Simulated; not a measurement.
Reactions of C₂H₆FGeN (`C[N](C)[Ge][F]`).

Isolated molecules relaxed with PBE0-D4/def2-TZVP; ΔE leaves out vibrations. CBS: MP2 limit from def2 TZ/QZ plus the TZ coupled-cluster correction, frozen cores. This one scheme is used for every species. For Ge outer-core shells are correlated without core-valence functions, which leaves a few kJ/mol of doubt a bond. Scalar relativity is left out up to krypton. Each species was taken in one conformer, which may not be the lowest.

(1) Order these by ΔE at CCSD(T)/CBS, lowest first. (Estimate.)
A. `C[N](C)[Ge][F]` + H₂ → `C[N](C)[GeH]` + H–F
B. `C[N](C)[Ge][F]` + CH₃SH → `C[S][Ge][F]` + `CNC`
C. `C[N](C)[Ge][F]` + `CNC` → `C[N](C)[Ge][N](C)C` + H–F
D. `C[N](C)[Ge][F]` + H₂O → `C[N](C)[Ge][OH]` + H–F
E. `C[N](C)[Ge][F]` + `[SiH3]N[SiH3]` → `[F][Ge][N]([SiH3])[SiH3]` + `CNC`
F. `C[N](C)[Ge][F]` + H–F → `[F][Ge][F]` + `CNC`

Largest T1 diagnostic: 0.016, for `C[N](C)[GeH]`.

Answers

(1) F (-28.9 kJ/mol), B (-7.9 kJ/mol), E (+1.7 kJ/mol), D (+45.1 kJ/mol), C (+71.7 kJ/mol), A (+101.8 kJ/mol).

Wall times of runs on species here: PBE0-D4/def2-TZVP vibrational analysis (12 runs), 0.15 s to 3 min each. They ran on 2 to 8 threads of various AMD EPYC, Arm Neoverse and Intel Xeon processors (where recorded). Some shared hosts; development build.
